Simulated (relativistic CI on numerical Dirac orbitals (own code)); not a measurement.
# Level scheme of Rn⁵⁰⁺

Method of calculation: Dirac-Coulomb-Breit CI, KLI orbitals optimised for each configuration, model QED (radiative potential, 1s self-energy scaled to tabulated hydrogen-like ionisation energies), unscaled Slater integrals (own radial code, finite nucleus).

Configurations in the expansion (outside the closed core [Ar] 3d10): 4s²4p⁶, 4s²4p⁵4d, 4s²4p⁵4f, 4s4p⁶4d, 4s4p⁶4f, 4p⁶4d4f, 4s²4p⁵5s, 4s²4p⁵5p, 4s²4p⁵5d, 4s4p⁶5s, 4s²4p⁵5f, 4s4p⁶5p, 4s²4p⁵5g, 4s4p⁶5d, 4p⁶4f5s, 4s4p⁶5f, 4s²4p⁵6s, 4s²4p⁵6p, 4s4p⁶5g, 4s²4p⁵6d, 4s²4p⁵6f, 4p⁶4d², 4p⁵4d³, 4p⁵4d²4f, 4p⁵4d²5s, 4p⁵4d²5p, 4p⁶4f², 4p⁵4d4f², 4p⁵4f³, 4p⁵4f²5s, 4p⁵4f²5p, 4p⁶4d5s, 4p⁵4d4f5s, 4p⁵4d5s², 4p⁵4d5s5p. Double excitations out of closed p, d and f shells are left out; levels of such configurations are missing from the list, as are those of other unlisted configurations, and high levels can miss mixing partners. These lack a partner that the ground configuration has and come out too high: 4s²4p⁵5d, 4s²4p⁵5f, 4s²4p⁵5g, 4s²4p⁵6s, 4s²4p⁵6p.

```tsv
No.	Configuration	Term	J	E (eV)	%	Next component (%)	Lifetime (s)
1	4s²4p⁶	¹S	0	0.000	100		
2	4s²4p⁵4d	³P°	0	191.623	100		
3	4s²4p⁵4d	³P°	1	198.357	69	30 ³D°	8.02e-11
4	4s²4p⁵4d	³F°	3	201.111	56	37 ¹F°	2.85e-02
5	4s²4p⁵4d	³D°	2	203.018	53	19 ³F°	1.80e-03
6	4s²4p⁵4d	³F°	4	239.664	100		2.96e-06
7	4s²4p⁵4d	¹D°	2	242.955	47	43 ³P°	1.90e-06
8	4s²4p⁵4d	³D°	3	249.729	70	29 ¹F°	1.74e-06
9	4s²4p⁵4d	¹P°	1	271.387	51	29 ³D°	6.20e-13
10	4s²4p⁵4d	³F°	2	406.560	73	22 ¹D°	1.15e-08
11	4s²4p⁵4d	¹P°	1	432.159	48	41 ³D°	1.74e-13
12	4s²4p⁵4d	³P°	2	450.794	45	38 ³D°	1.14e-08
13	4s²4p⁵4d	³F°	3	453.956	42	35 ¹F°	1.09e-08
14	4s²4p⁵4f	³D	1	474.800	95	5 4s4p⁶4d ³D	2.29e-12
15	4s²4p⁵4f	³D	2	482.232	68	29 ³F	1.75e-12
16	4s²4p⁵4f	³G	4	484.826	56	40 ¹G	1.25e-12
17	4s²4p⁵4f	³F	3	488.816	55	22 ³G	1.21e-12
18	4s²4p⁵4f	³G	5	494.099	100		1.70e-12
19	4s²4p⁵4f	¹F	3	497.253	49	39 ³D	1.88e-12
20	4s²4p⁵4f	³F	4	502.808	70	26 ¹G	1.61e-12
21	4s²4p⁵4f	¹D	2	504.494	63	26 ³F	1.91e-12
22	4s4p⁶4d	³D	1	561.360	95	5 4s²4p⁵4f ³D	2.21e-13
23	4s4p⁶4d	³D	2	563.999	69	28 ¹D	2.50e-13
24	4s4p⁶4d	³D	3	600.601	97	2 4s²4p⁵4f ³F	2.66e-13
25	4s4p⁶4d	¹D	2	610.968	72	27 ³D	2.64e-13
26	4s²4p⁵4f	³G	3	692.256	72	20 ¹F	1.24e-12
27	4s²4p⁵4f	³F	2	700.720	44	36 ¹D	1.15e-12
28	4s²4p⁵4f	³D	3	706.436	51	30 ³F	1.18e-12
29	4s²4p⁵4f	³G	4	706.762	40	34 ¹G	1.70e-12
30	4s4p⁶4f	³F°	2	842.916	100		2.44e-13
```

Energies count from the lowest computed level; ° marks odd parity; lifetimes are radiative, by E1, M1, E2, M2, E3 decay to levels of this space only; some are left blank where a channel outside the calculation adds to the decay or the decay crosses a small, uncertain gap.

The mean weight of the leading LS term, summed over parents, in these 30 levels is 68 %, and that of the leading jj configuration (from the same eigenvectors) 97 %, so jj coupling describes them better and the LS labels are nominal.

At this charge energies of transitions that change n are usually good to better than 1 %, and those within a shell (Δn = 0) to a few per cent.

LS names give the leading component of a level, which can be under half, so a name can repeat, a term be missing and a line seem to break the LS rules.

The run behind this needed 4.2 s on one thread of Arm Neoverse V1. The host was shared, so the time is rough.
